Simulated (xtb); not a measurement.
xtb input:

```bash
xtb mol.xyz --gfn 2 --sp --chrg 1 --uhf 1
```
mol.xyz:
```
2

Ag    -0.00000000    -0.00000000    -0.31682699
F      0.00000000     0.00000000     1.65454095
```

Question: Predict the final energy.

Answer: -8.06216 Eh (GFN2-xTB).
